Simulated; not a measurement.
Someone proposes this structure and relaxes it. [YF3]+ (intended: bonds Y1–F2, Y1–F3, Y1–F4), positions of Y1 and F3 exchanged.

```xyz
4

Y      0.0172     1.6964    -0.7074
F     -1.5679    -0.9578     0.0530
F      0.0000     0.0000     0.0000
F      1.5507    -0.7386     0.6543
```
Charge +1, spin multiplicity 2.

Level of theory: PBE0/def2-TZVP with def2 ECPs, unrestricted as run.

After 35 energy evaluations the energy has fallen by 181.7 kcal/mol and the intended bonds are there. Against the start: Newly counted as bonds: Y1–F2 (3.18 → 1.90 Å), Y1–F4 (3.18 → 2.09 Å). The end point (Cs): minimum.

Final geometry:
```xyz
4

Y     -0.4032     0.5977     0.3876
F     -1.6832     0.4756    -1.0145
F      0.5397    -1.2127     0.8326
F      1.5467     0.1394    -0.2057
```

At the end point <S²> = 0.76. The run left the plane of its flat start without a push: numerical noise or an electronic solution of lower symmetry broke it. Spin–orbit coupling is left out, which matters for heavy atoms. The multiplicity was held at 2; other spin states were not compared, and one may lie lower. Bonds are judged by distance (1.2 times the sum of covalent radii, 1.32 for bridging hydrogen, 1.5 where pieces are held stiffly; atoms across a flat four-ring of two O, N, S or halogen bridges, and doubly bridged s-block atoms, are not joined).
